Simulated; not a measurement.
`[SiH3]BS[SiH3]` + `CC[O][Al]([F])[F]` → `CCBS[SiH3]` + `[F][Al]([F])[O][SiH3]`  (redistribution)

Program: an electronic-structure code. Geometries: PBE0-D4/def2-TZVP. ΔE: electronic, gas phase. CCSD(T)/CBS is the MP2 limit (def2-TZVPP, def2-QZVPP) plus CCSD(T) − MP2 in def2-TZVPP, frozen cores. Functionals use def2-TZVPP. HSE06 is defined as in plane-wave codes. One conformer a species, not always the lowest.

| level | ΔE (kJ/mol) |
| --- | --- |
| LDA (SPW92) | -178.1 |
| HSE06-D4 | -189.8 |
| r2SCAN | -198.3 |
| PBE0 | -191.0 |
| r2SCANh | -201.0 |
| SCS-MP2/def2-TZVPP | -215.3 |
| MP2/def2-QZVPP | -220.0 |
| MP2/CBS(def2) | -220.3 |

(1) What does CCSD(T)/CBS give? (Best estimate.)

Largest T1 diagnostic among the species: 0.015.

## Answers

(1) The program gave: -206.5 kJ/mol. The listed levels differ from it by 28.4, 16.7, 8.2, 15.5, 5.5, -8.8, -13.5, -13.8 kJ/mol.

From r2SCAN to r2SCAN0 (25 % exact exchange), in def2-TZVPP and without D4, ΔE moves by −6.5 kJ/mol. Leaving LDA and LC-ωPBE aside and taking each functional with its dispersion term where it has one, the values, not all of them listed here, spread over 32.9 kJ/mol, from BHLYP-D4 to revPBE-D4. At CCSD(T), def2-SVP lies +22.6 kJ/mol from the extrapolated value and def2-TZVPP +2.7 kJ/mol.

CCSD(T)/CBS has its own doubt, a few kJ/mol and more with outer-core shells, so smaller differences from it don't rank the levels.

Wall times of runs on species here (8 to 14 atoms): revPBE-D4/def2-TZVPP single point (4 runs), 1.6 to 4.3 s each; BHLYP-D4/def2-TZVPP single point (4 runs), 2.4 to 6.5 s each; MP2/def2-QZVPP single point (4 runs), 14 to 36 s each; CCSD(T)/def2-TZVPP single point (4 runs), 61 s to 15 min each. They ran on 2 to 4 threads of Arm Neoverse V1 or Arm Neoverse V2 (where recorded). Some hosts were shared, so the times are rough. The program was a development build.
